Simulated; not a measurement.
The gradient vanishes at this geometry of Sb5 (point group C2v).

```xyz
5

Sb    -2.3507    -0.7310     0.0000
Sb    -1.3747     1.7704     0.0000
Sb     0.0000    -2.0787     0.0000
Sb     1.3747     1.7704     0.0000
Sb     2.3507    -0.7310     0.0000
```
Charge 0, spin multiplicity 2.

Problem. A frequency calculation with B3LYP (VWN5)-D3(BJ)/def2-TZVP with def2 ECPs, unrestricted follows. What does it show?

Solution. First-order saddle, 121i cm⁻¹. Vibrational wavenumbers (cm⁻¹): 121i, 17, 57, 84, 165, 172, 188, 198, 206. The lowest imaginary mode moves mainly Sb3, Sb1, Sb5. Stepping along it and relaxing lowers the energy by 0.116 eV: the network is kept, and the end is three-dimensional, 5 bonds (5 Sb with 2 neighbours) (that point against this one: Sb–Sb 2.67/2.76/2.82 against 2.69/2.71/2.75 Å; sorted bond angles differing by up to 11°, perhaps another electronic state), and the point group is then Cs (very flat minimum (lowest mode 13 cm⁻¹; its symmetry is not resolved)). The finite-difference Hessian keeps the D3 coordination weights fixed. Another start of this set ends 0.50 eV lower than the final point ([Sb]12[Sb]3[Sb]4[Sb]1[Sb]234; C4v). At the final point <S²> = 0.81. Spin–orbit coupling is left out, which matters for heavy atoms. The multiplicity was held at 2; other spin states were not compared, and one may lie lower.
